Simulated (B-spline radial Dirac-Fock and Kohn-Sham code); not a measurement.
# Magnetic form factor of the 4f shell of Cm⁴²⁺

System: curium as Cm⁴²⁺, configuration [Kr] 4d10 4f8.

Model: relativistic Hartree-Fock (Dirac-Fock) wave functions, averaged over the configuration. Program: a radial atomic solver. ⟨j_K⟩ is the integral of the 4f radial density with the spherical Bessel function j_K(4πsr), s = sin θ/λ.

Hund's rules give S = 3, L = 3, J = 6 for 4f8, so g = 1.500, and the dipole approximation is F = ⟨j0⟩ + C₂⟨j2⟩ with C₂ = (2 − g)/g = 0.333.

| s (Å⁻¹) | ⟨j0⟩ | ⟨j2⟩ | ⟨j4⟩ | ⟨j6⟩ | F (dipole) |
| --- | --- | --- | --- | --- | --- |
| 0 | 1.0000 | 0.0000 | 0.0000 | 0.0000 | 1.0000 |
| 0.04 | 0.9988 | 0.0005 | 0.0000 | 0.0000 | 0.9990 |
| 0.05 | 0.9982 | 0.0007 | 0.0000 | 0.0000 | 0.9984 |
| 0.06 | 0.9974 | 0.0011 | 0.0000 | 0.0000 | 0.9977 |
| 0.07 | 0.9964 | 0.0014 | 0.0000 | 0.0000 | 0.9969 |
| 0.09 | 0.9941 | 0.0024 | 0.0000 | 0.0000 | 0.9949 |
| 0.11 | 0.9912 | 0.0035 | 0.0000 | 0.0000 | 0.9923 |
| 0.14 | 0.9857 | 0.0057 | 0.0000 | 0.0000 | 0.9876 |
| 0.17 | 0.9790 | 0.0084 | 0.0000 | 0.0000 | 0.9818 |
| 0.22 | 0.9651 | 0.0139 | 0.0001 | 0.0000 | 0.9697 |
| 0.27 | 0.9478 | 0.0206 | 0.0002 | 0.0000 | 0.9547 |
| 0.33 | 0.9230 | 0.0303 | 0.0004 | 0.0000 | 0.9331 |
| 0.41 | 0.8836 | 0.0454 | 0.0009 | 0.0000 | 0.8987 |
| 0.51 | 0.8255 | 0.0671 | 0.0020 | 0.0000 | 0.8478 |
| 0.64 | 0.7387 | 0.0981 | 0.0046 | 0.0001 | 0.7714 |
| 0.79 | 0.6290 | 0.1347 | 0.0096 | 0.0004 | 0.6739 |
| 0.99 | 0.4793 | 0.1784 | 0.0203 | 0.0014 | 0.5388 |
| 1.23 | 0.3139 | 0.2151 | 0.0384 | 0.0042 | 0.3856 |
| 1.52 | 0.1556 | 0.2304 | 0.0646 | 0.0107 | 0.2324 |

Radial moments of the shell: ⟨r²⟩ = 0.09966, ⟨r⁴⟩ = 0.01596, ⟨r⁶⟩ = 0.003768 in powers of bohr.

Values without a named source are computed, but for edge energies of neutral atoms, which are taken from tables.
